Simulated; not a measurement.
`NC[SiH2]S[SiH3]` + `[AlH2][SH]` → `NC[SiH3]` + `[SiH3][S][AlH][SH]`  (redistribution)

Computed with an electronic-structure code on PBE0-D4/def2-TZVP structures; ΔE is electronic, products minus reactants. CBS: MP2 limit from def2 TZ/QZ plus the TZ coupled-cluster correction, frozen cores. This one scheme is used for every species. Functionals use def2-TZVPP. B3LYP here is the variant with VWN-RPA as its local correlation; programs differ in this. Each species was taken in one conformer, which may not be the lowest.

(1) Is it downhill or uphill in electronic energy at CCSD(T)/CBS, and by how much? (Estimate.)

(2) What do these levels give: PBE-D4, PBE0-D4, B3LYP-D4, ωB97X-V, B2PLYP, PBE, r2SCAN, B3LYP, MP2/def2-TZVPP, CCSD(T)/def2-TZVPP, HF/def2-QZVPP, HF/CBS(def2)? (Estimate.)

Largest T1 diagnostic among the species: 0.012.

Results:

(1) The program gave: Downhill: ΔE = -54.8 kJ/mol.

(2) Computed: PBE-D4 -48.4, PBE0-D4 -50.9, B3LYP-D4 -52.3, ωB97X-V -51.8, B2PLYP -55.8, PBE -50.6, r2SCAN -54.0, B3LYP -55.6, MP2/def2-TZVPP -55.3, CCSD(T)/def2-TZVPP -55.5, HF/def2-QZVPP -59.8, HF/CBS(def2) -59.8 kJ/mol.

In def2-TZVPP, CCSD(T) changes the Hartree–Fock value by +4.3 kJ/mol (the triples alone add +0.8 kJ/mol) and MP2 changes it by +4.5 kJ/mol. The D4 term adds +3.3 kJ/mol with B3LYP and +2.0 kJ/mol with PBE0; it sums over pairs of atoms, weighted by their polarisabilities, and B3LYP, whose exchange is more repulsive, gets the larger term.

Wall-clock times of runs on species here (5 to 14 atoms): PBE0-D4/def2-TZVPP single point (4 runs), 1.6 to 6 s each on 2 threads, plus one NVIDIA H100 GPU for one of the runs; PBE0-D4/def2-TZVP vibrational analysis (3 runs), 32 s to 3.4 min each on 2 threads. They ran on various AMD EPYC and Arm Neoverse processors (where recorded). Some hosts and some GPUs were shared, so the times are rough. The program was a development build.
